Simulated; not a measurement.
Reactions of `C[CH](Cl)[GeH3]`.

Program: an electronic-structure code. Geometries: PBE0-D4/def2-TZVP. ΔE: electronic, gas phase. CBS: MP2 limit from def2 TZ/QZ plus the TZ coupled-cluster correction, frozen cores. This one scheme is used for every species, atoms too. Functionals use def2-TZVPP. B3LYP here is the variant with VWN-RPA as its local correlation; programs differ in this. Open shells (•) are unrestricted, without spin–orbit coupling. Spin–orbit coupling would lower the free atoms: a little for C, Cl; clearly for Ge. For Br, Ge outer-core shells are correlated without core-valence functions, so the limit isn't a true one: a few kJ/mol of doubt a bond, and 10 to 20 or more in all where bonds break to atoms. Scalar relativity is left out up to krypton. Each species was taken in one conformer, which may not be the lowest.

| reaction | B3LYP-D4 (kJ/mol) | B2PLYP (kJ/mol) | CCSD/CBS(def2) (kJ/mol) |
| --- | --- | --- | --- |
| `C[CH](Cl)[GeH3]` + HBr → `CC(Cl)Br` + GeH₄ | 31 | 31 | 39 |
| `C[CH](Cl)[GeH3]` + `NBS` → `NB[S][GeH3]` + `CCCl` | -70 | -71 | -66 |
| `C[CH](Cl)[GeH3]` → `[CH3][GeH]([CH3])[Cl]` | -189 | -193 | -190 |
| `C[CH](Cl)[GeH3]` + SiH₄ → `C[CH]([SiH3])[GeH3]` + HCl | -51 | -51 | -58 |
| `C[CH](Cl)[GeH3]` → `C[CH2][GeH2][Cl]` | -142 | -145 | -143 |
| `C[CH](Cl)[GeH3]` → 2 C• + Cl• + Ge• + 7 H• | 3621 | 3587 | 3601 |
| `C[CH](Cl)[GeH3]` + CH₃OH → `COC(C)Cl` + GeH₄ | 9 | 12 | 23 |
| `C[CH](Cl)[GeH3]` + `N=CBO` → `OB/C=[N]/[GeH3]` + `CCCl` | -14 | -16 | -7 |
| `C[CH](Cl)[GeH3]` + `CO[SiH2]S` → `CO[SiH2][S][GeH3]` + `CCCl` | -80 | -77 | -74 |
| `C[CH](Cl)[GeH3]` + H₂O → `O[CH](Cl)[GeH3]` + CH₄ | 27 | 30 | 44 |

**Question.** Give the CCSD(T)/CBS values in the same order. (An estimate is asked.)

**Answer.** The program gave: 38, -65, -188, -58, -140, 3647, 22, -5, -74, 44 kJ/mol.

Largest T1 diagnostic: 0.014, for `N=CBO`.

Wall-clock times of runs on species here (2 to 14 atoms): PBE0-D4/def2-TZVPP single point (21 runs), 0.2 to 4.9 s each on 2 to 4 threads, plus one NVIDIA H100 GPU for 2 of the runs; PBE0-D4/def2-TZVP vibrational analysis (17 runs), 0.8 s to 2.9 min each on 2 to 4 threads, plus one NVIDIA H100 GPU for one of the runs. They ran on various AMD EPYC, Arm Neoverse and Intel Xeon processors (where recorded). Some hosts and some GPUs were shared, so the times are rough. The program was a development build.
